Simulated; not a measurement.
**Abstraction of Br: C3H4BrF + CHBr2 → C3H4F + CHBr3**

Species: C3H4BrF `FC/C=C\Br`, singlet; CHBr2 `Br[CH]Br`, doublet; C3H4F `[H]/[C]=C/CF`, doublet; CHBr3 (bromoform) `BrC(Br)Br`, singlet. A radical takes Br: the energy is the difference in strength between two C–Br bonds in different surroundings.

Shapes, held fixed at every level: PBE0-D4/def2-TZVP. Flexible molecules stand in one conformer, not always the lowest. Programs: an electronic-structure code. Electronic energies: no zero-point or thermal term.

| level | kind | ΔE (kJ/mol) | core time (sum over the molecules) |
| --- | --- | --- | --- |
| HF/def2-TZVPP | Hartree–Fock | +78.8 | – |
| PBE-D4/def2-TZVPP | GGA | +95.2 | 30 s |
| r2SCAN-D4/def2-TZVPP | meta-GGA | +93.7 | 65 s |
| B3LYP-D4/def2-TZVPP | global hybrid | +92.8 | 57 s |
| PBE0-D4/def2-TZVPP | global hybrid | +95.9 | 40 s |
| wB97M-V/def2-TZVPP | range-separated hybrid | +90.3 | 2.6 min |
| B2PLYP/def2-TZVPP | double hybrid | +92.7 | 67 s |

B2PLYP/def2-TZVPP gives ΔE = +92.7 kJ/mol; the levels span +78.8 to +95.9. The median of the levels is +92.8. No measured value is set beside it here. Spin contamination: C3H4F (⟨S²⟩ up to 0.93). Open shells run unrestricted. Relativity is left out for Br. Outer-core shells of Br are correlated, in sets that cover them unevenly. Core time is wall time times threads, on shared x86 and Arm servers, and rough.

Timing: 30 timed runs behind this (inputs of 4 to 9 atoms) took 2.3 s to 3.1 min of wall time each (median 6.8 s), on 2 to 4 threads of various AMD EPYC and Arm Neoverse processors (where recorded), plus one NVIDIA H100 GPU for one of the runs. Some hosts and some GPUs were shared with other jobs. The program was a development build.
